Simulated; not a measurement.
```yaml
crystal:
  periodic: [false, false, false]
  atoms:
    - {symbol: N, position_ang: [-0.622696, 2.381747, -0.760750]}
    - {symbol: Si, position_ang: [-1.627444, -0.582231, -0.195290]}
    - {symbol: N, position_ang: [1.678359, -2.139339, 1.725502]}
    - {symbol: Cl, position_ang: [-1.388256, -1.800786, -3.334924]}
    - {symbol: H, position_ang: [-1.788904, 3.771844, -1.610449]}
    - {symbol: H, position_ang: [-0.562513, 3.559443, 1.276402]}
    - {symbol: H, position_ang: [3.172626, -1.334095, 0.663362]}
    - {symbol: H, position_ang: [1.588230, -3.634225, 2.250888]}
basis:
  gaussian: {orbitals: def2-mTZVP}
magnetization: {spin_polarized: true, initial_magnetization: 1}
hamiltonian: {xc: {name: B97M-V}}
```

```sh
$ dft run in.yaml --threads 4 --pin off --events-out ev --progress --plain --max-ram 10444MiB
```

Shortened log:

```
Functional definition: B97M-V
895 factors; their error is unknown
mean field evaluation 1: about -23388.5019 eV, gradient 6.4e1 eV
mean field evaluation 2: about -23151.6206 eV, gradient 1.3e2 eV
mean field evaluation 4: about -23024.2455 eV, gradient 1.3e2 eV
mean field evaluation 8: about -23407.1101 eV, gradient 2.4e1 eV
mean field evaluation 16: about -23420.0665 eV, gradient 8.0e-2 eV
mean field evaluation 128: about -23419.9806 eV, gradient 1.8e0 eV
mean field -23420.05727677 eV, -860.6712302365 hartree, gradient 8.1e-6 eV, S^2 3.769186; 12 other end points of the search recorded, 0 dependent functions left out
reference -23420.05737054 eV, -860.6712336821 hartree; 25, 24 occupied and 69, 70 virtual orbitals, 895 factors
Total energy: -23420.05737054 eV, -860.6712336821 hartree
```

Task: What is wrong with this run?

Result: The coordinates are in bohr but typed as ångström. The calculation finished and met its thresholds. The result belongs to that input, not to the molecule as meant.
